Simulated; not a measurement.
The numbers below are computed, except where a source is named.
Ionisation of neutral rutherfordium, [Rn] 5f14 6d2 7s2, to [Rn] 5f14 6d1 7s2 as the strength of local exchange is varied. Level of theory: scalar-relativistic Kohn-Sham, Slater X-alpha exchange (alpha = 2/3 is LDA exchange), no correlation, spin-polarised, spherical densities, point nucleus; open shells are filled with parallel spins first (spin-orbit coupling, left out, can overturn this in heavy ions) (a radial shooting solver on a logarithmic mesh with Libxc functionals).

alpha	E(Rf) (hartree)	exchange (hartree)	IE (eV)	-e of the level emptied (eV)	<r> of it (bohr)
0.609	-38445.6957	-514.3482	4.641	1.440 (6d)	2.988
0.636	-38468.7546	-537.4963	4.878	1.620 (6d)	2.932
0.667	-38495.2478	-564.1096	5.158	1.837 (6d)	2.873
0.718	-38538.8758	-607.9758	5.634	2.216 (6d)	2.785
0.822	-38628.0061	-697.7486	6.667	3.071 (6d)	2.634
0.841	-38644.3131	-714.1958	6.865	3.238 (6d)	2.610
0.85	-38652.0401	-721.9915	6.959	3.318 (6d)	2.599

NIST Atomic Spectra Database: 6.02 +/- 0.04 eV (theoretical). The Delta-SCF value meets it near alpha = 0.76. Open shells are spherical and high-spin; term and fine-structure splittings are not resolved. Spin-orbit splitting is averaged out at the scalar-relativistic level.

Time and hardware: 14 timed runs behind this took 0.4 to 0.47 s of wall time each (median 0.42 s), on one thread (processor not recorded).
